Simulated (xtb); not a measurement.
xtb input (GFN1-xTB):

```bash
xtb mol.xyz --gfn 1 --opt tight --chrg 0 --uhf 0
```
mol.xyz:
```
3

C     -0.00000000    -0.00000000    -1.28727137
C      0.00000000     0.00000000     0.00000000
C      0.00000000     0.00000000     1.28727137
```

Output:

```
-----------------------------------------------------------
     |                   =====================                   |
     |                           x T B                           |
     |                   =====================                   |
     |                         S. Grimme                         |
     |          Mulliken Center for Theoretical Chemistry        |
     |                    University of Bonn                     |
      -----------------------------------------------------------

   xtb is free software: you can redistribute it and/or modify it under
   the terms of the GNU Lesser General Public License as published by
   the Free Software Foundation, either version 3 of the License, or
   (at your option) any later version.

   xtb is distributed in the hope that it will be useful,
   but WITHOUT ANY WARRANTY; without even the implied warranty of
   MERCHANTABILITY or FITNESS FOR A PARTICULAR PURPOSE.  See the
   GNU Lesser General Public License for more details.

   Cite this work as:
   * C. Bannwarth, E. Caldeweyher, S. Ehlert, A. Hansen, P. Pracht,
     J. Seibert, S. Spicher, S. Grimme, WIREs Comput. Mol. Sci., 2020, 11,
     e01493. DOI: 10.1002/wcms.1493

   for GFN2-xTB:
   * C. Bannwarth, S. Ehlert and S. Grimme., J. Chem. Theory Comput., 2019,
     15, 1652-1671. DOI: 10.1021/acs.jctc.8b01176
   for GFN1-xTB:
   * S. Grimme, C. Bannwarth, P. Shushkov, J. Chem. Theory Comput., 2017,
     13, 1989-2009. DOI: 10.1021/acs.jctc.7b00118
   for GFN0-xTB:
   * P. Pracht, E. Caldeweyher, S. Ehlert, S. Grimme, ChemRxiv, 2019, preprint.
     DOI: 10.26434/chemrxiv.8326202.v1
   for GFN-FF:
   * S. Spicher and S. Grimme, Angew. Chem. Int. Ed., 2020, 59, 15665-15673.
     DOI: 10.1002/anie.202004239

   for ALPB and GBSA implicit solvation:
   * S. Ehlert, M. Stahn, S. Spicher, S. Grimme, J. Chem. Theory Comput.,
     2021, 17, 4250-4261. DOI: 10.1021/acs.jctc.1c00471

   for ddCOSMO and CPCM-X implicit solvation:
   * M. Stahn, S. Ehlert, S. Grimme, J. Phys. Chem. A,
     2023, XX, XXXX-XXXX. DOI: 10.1021/acs.jpca.3c04382

   for DFT-D4:
   * E. Caldeweyher, C. Bannwarth and S. Grimme, J. Chem. Phys., 2017,
     147, 034112. DOI: 10.1063/1.4993215
   * E. Caldeweyher, S. Ehlert, A. Hansen, H. Neugebauer, S. Spicher,
     C. Bannwarth and S. Grimme, J. Chem. Phys., 2019, 150, 154122.
     DOI: 10.1063/1.5090222
   * E. Caldeweyher, J.-M. Mewes, S. Ehlert and S. Grimme, Phys. Chem. Chem. Phys.
     2020, 22, 8499-8512. DOI: 10.1039/D0CP00502A

   for sTDA-xTB:
   * S. Grimme and C. Bannwarth, J. Chem. Phys., 2016, 145, 054103.
     DOI: 10.1063/1.4959605

   in the mass-spec context:
   * V. Asgeirsson, C. Bauer and S. Grimme, Chem. Sci., 2017, 8, 4879.
[...]
      -------------------------------------------------------------
         1        2.0000           -0.6408720             -17.4390
         2        2.0000           -0.6083249             -16.5534
         3        2.0000           -0.4919658             -13.3871
         4        2.0000           -0.4919658             -13.3871
         5        2.0000           -0.4616594             -12.5624
         6        2.0000           -0.4232616             -11.5175 (HOMO)
         7                         -0.3697783             -10.0622 (LUMO)
         8                         -0.3697783             -10.0622
         9                         -0.1590991              -4.3293
        10                         -0.1590991              -4.3293
        11                          0.3660880               9.9618
        12                          1.1055470              30.0835
      -------------------------------------------------------------
                  HL-Gap            0.0534833 Eh            1.4554 eV
             Fermi-level           -0.3968369 Eh          -10.7985 eV

 SCC (total)                   0 d,  0 h,  0 min,  0.002 sec
 SCC setup                      ...        0 min,  0.000 sec (  4.513%)
 Dispersion                     ...        0 min,  0.000 sec (  1.257%)
 classical contributions        ...        0 min,  0.000 sec (  0.431%)
 integral evaluation            ...        0 min,  0.001 sec ( 35.380%)
 iterations                     ...        0 min,  0.000 sec ( 13.097%)
 molecular gradient             ...        0 min,  0.001 sec ( 36.168%)
 printout                       ...        0 min,  0.000 sec (  8.124%)

         :::::::::::::::::::::::::::::::::::::::::::::::::::::
         ::                     SUMMARY                     ::
         :::::::::::::::::::::::::::::::::::::::::::::::::::::
         :: total energy              -6.012626669399 Eh    ::
         :: gradient norm              0.000212592114 Eh/a0 ::
         :: HOMO-LUMO gap              1.455353482652 eV    ::
         ::.................................................::
         :: SCC energy                -6.141705183749 Eh    ::
         :: -> electrostatic           0.000221659959 Eh    ::
         :: repulsion energy           0.129722517583 Eh    ::
         :: dispersion energy         -0.000644003233 Eh    ::
         :: halogen bond corr.         0.000000000000 Eh    ::
         :: add. restraining           0.000000000000 Eh    ::
         :: total charge              -0.000000000001 e     ::
         :::::::::::::::::::::::::::::::::::::::::::::::::::::

           -------------------------------------------------
          |                Property Printout                |
           -------------------------------------------------

    * Orbital Energies and Occupations

         #    Occupation            Energy/Eh            Energy/eV
      -------------------------------------------------------------
         1        2.0000           -0.6408720             -17.4390
         2        2.0000           -0.6083249             -16.5534
         3        2.0000           -0.4919658             -13.3871
         4        2.0000           -0.4919658             -13.3871
         5        2.0000           -0.4616594             -12.5624
         6        2.0000           -0.4232616             -11.5175 (HOMO)
         7                         -0.3697783             -10.0622 (LUMO)
         8                         -0.3697783             -10.0622
         9                         -0.1590991              -4.3293
        10                         -0.1590991              -4.3293
        11                          0.3660880               9.9618
        12                          1.1055470              30.0835
      -------------------------------------------------------------
                  HL-Gap            0.0534833 Eh            1.4554 eV
             Fermi-level           -0.3968369 Eh          -10.7985 eV

  Mulliken/CM5 charges         n(s)   n(p)   n(d)
     1C     0.01288  0.01288   1.650  2.337  0.000
     2C    -0.02575 -0.02575   1.109  2.916  0.000
     3C     0.01288  0.01288   1.650  2.337  0.000

Wiberg/Mayer (AO) data.
largest (>0.10) Wiberg bond orders for each atom

 ---------------------------------------------------------------------------
     #   Z sym  total        # sym  WBO       # sym  WBO       # sym  WBO
 ---------------------------------------------------------------------------
     1   6 C    2.536 --     2 C    1.993     3 C    0.543
     2   6 C    3.985 --     3 C    1.993     1 C    1.993
     3   6 C    2.536 --     2 C    1.993     1 C    0.543
 ---------------------------------------------------------------------------

Topologies differ in total number of bonds
Writing topology from bond orders to xtbtopo.mol

 dipole moment from electron density (au)
     X       Y       Z
   0.0000   0.0000  -0.0000  total (Debye):    0.000

           -------------------------------------------------
          |                Geometry Summary                 |
           -------------------------------------------------

      molecular mass/u    :       36.0322077
   center of mass at/Å    :        0.0000000      -0.0000000       0.0000000
  moments of inertia/u·Å² :        0.1298530E-29   0.3941263E+02   0.3941263E+02
rotational constants/cm⁻¹ :        0.1298209E+32   0.4277215E+00   0.4277215E+00

optimized geometry written to: xtbopt.xyz

           -------------------------------------------------
          | TOTAL ENERGY               -6.012626669399 Eh   |
          | GRADIENT NORM               0.000212592114 Eh/α |
          | HOMO-LUMO GAP               1.455353482652 eV   |
           -------------------------------------------------

------------------------------------------------------------------------
Note: The following floating-point exceptions are signalling: IEEE_UNDERFLOW_FLAG IEEE_DENORMAL
normal termination of xtb
------------------------------------------------------------------------
 total:
 SCF:
 ANC optimizer:
```
